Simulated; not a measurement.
`C[SiH2][SiH](C)F` + `[OH][GeH3]` → `C[SiH2][O][GeH3]` + `C[SiH2]F`  (cleavage of the Si–Si bond)

Calculated with an electronic-structure code (gas phase, PBE0-D4/def2-TZVP geometries, no zero-point term in ΔE). CCSD(T)/CBS adds triple-zeta CCSD(T) − MP2 to the extrapolated MP2 energy (def2 sets, frozen cores). Functionals use def2-TZVPP. For Ge outer-core shells are correlated without core-valence functions, which leaves a few kJ/mol of doubt a bond. Scalar relativity is left out up to krypton. One conformer a species, not always the lowest.

(1) Is it downhill or uphill in electronic energy at CCSD(T)/CBS, and by how much? (Best estimate.)

(2) What do these levels give: B97M-V, r2SCAN0-D4, CAM-B3LYP-D4, ωB97X-V, B2PLYP, PBE-QIDH, PBE, CAM-B3LYP, MP2/def2-SVP, MP2/def2-TZVPP, CCSD/def2-TZVPP, SCS-MP2/def2-QZVPP? (Estimate.)

Largest T1 diagnostic among the species: 0.011.

Results:

(1) Computed: Downhill: ΔE = -120.8 kJ/mol.

(2) The program gave: B97M-V -116.7, r2SCAN0-D4 -117.4, CAM-B3LYP-D4 -125.1, ωB97X-V -116.6, B2PLYP -124.7, PBE-QIDH -117.3, PBE -92.4, CAM-B3LYP -126.5, MP2/def2-SVP -125.3, MP2/def2-TZVPP -129.0, CCSD/def2-TZVPP -125.3, SCS-MP2/def2-QZVPP -132.9 kJ/mol.

From BLYP to BHLYP (50 % exact exchange), in def2-TZVPP and without D4, ΔE moves by −20.1 kJ/mol. Leaving LDA and LC-ωPBE aside and taking each functional with its dispersion term where it has one, the values, not all of them listed here, spread over 38.8 kJ/mol, from BHLYP-D4 to PBE-D4. LDA lies −4.4 kJ/mol from PBE without D4. In def2-TZVPP, CCSD(T) changes the Hartree–Fock value by +25.9 kJ/mol (the triples alone add +3.6 kJ/mol) and MP2 changes it by +18.7 kJ/mol.

Wall times of runs on species here (6 to 14 atoms): LC-wPBE/def2-TZVPP single point (2 runs), 0.4 to 1.8 s each on 4 threads; CCSD(T)/def2-SVP single point (4 runs), 0.45 to 8 s each on 2 to 4 threads; wB97X-V/def2-TZVPP single point (4 runs), 1 to 9 s each on 2 to 4 threads; CCSD(T)/def2-TZVPP single point (4 runs), 1.9 s to 4.3 min each on 2 to 4 threads, plus one NVIDIA H100 GPU for one of the runs. They ran on various AMD EPYC, Arm Neoverse and Intel Xeon processors. The hosts and some GPUs were shared, and the program was a development build.
